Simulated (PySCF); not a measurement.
**Radial density of At⁺ (astatine, charge +1)**

UHF, [Xe] 4f14 5d10 6s2 6p4, high-spin 3P determinant. Computed with PySCF 2.14 in cc-pVTZ-PP with ECP60MDF (5s4p3d1f, 39 functions), with a scalar-relativistic core potential. This is the valence pseudo-density: the core potential removes the inner electrons and smooths the orbitals near the nucleus.

```json
{"r (bohr)": "0.00549", "4πr²ρ (e/bohr)": "1.332e-05", "4πr²(ρα − ρβ)": "0.0000"}
{"r (bohr)": "0.00924", "4πr²ρ (e/bohr)": "3.407e-05", "4πr²(ρα − ρβ)": "0.0000"}
{"r (bohr)": "0.0155", "4πr²ρ (e/bohr)": "7.491e-05", "4πr²(ρα − ρβ)": "0.0000"}
{"r (bohr)": "0.0261", "4πr²ρ (e/bohr)": "0.0001281", "4πr²(ρα − ρβ)": "0.0000"}
{"r (bohr)": "0.0439", "4πr²ρ (e/bohr)": "0.0001913", "4πr²(ρα − ρβ)": "0.0000"}
{"r (bohr)": "0.0739", "4πr²ρ (e/bohr)": "0.0003657", "4πr²(ρα − ρβ)": "0.0000"}
{"r (bohr)": "0.124", "4πr²ρ (e/bohr)": "0.002301", "4πr²(ρα − ρβ)": "0.0001"}
{"r (bohr)": "0.209", "4πr²ρ (e/bohr)": "0.02895", "4πr²(ρα − ρβ)": "0.0005"}
{"r (bohr)": "0.352", "4πr²ρ (e/bohr)": "0.7498", "4πr²(ρα − ρβ)": "0.0118"}
{"r (bohr)": "0.592", "4πr²ρ (e/bohr)": "13.20", "4πr²(ρα − ρβ)": "0.1780"}
{"r (bohr)": "0.995", "4πr²ρ (e/bohr)": "21.26", "4πr²(ρα − ρβ)": "-0.0500"}
{"r (bohr)": "1.67", "4πr²ρ (e/bohr)": "6.388", "4πr²(ρα − ρβ)": "0.8370"}
{"r (bohr)": "2.82", "4πr²ρ (e/bohr)": "1.959", "4πr²(ρα − ρβ)": "0.7540"}
{"r (bohr)": "4.74", "4πr²ρ (e/bohr)": "0.1310", "4πr²(ρα − ρβ)": "0.0534"}
{"r (bohr)": "7.97", "4πr²ρ (e/bohr)": "0.001918", "4πr²(ρα − ρβ)": "0.0009"}
```

Energies and moments cover only the electrons outside the core potential. Spin-orbit coupling is strong in this species (close to jj coupling), so the high-spin LS determinant is a model state, not a physical level.

(1) Where is the radial spin density 4πr²(ρα − ρβ) most negative, and why is it negative at all?

Results:

(1) Around r = 0.995 bohr, down to -0.0500 e/bohr: exchange with the open shell polarises the paired shells in an unrestricted calculation.

Timing: the PySCF run behind this took 0.14 s on one thread of AMD EPYC 9R14. The host was shared with other jobs. Work shared with other runs, such as the integrals, isn't counted.
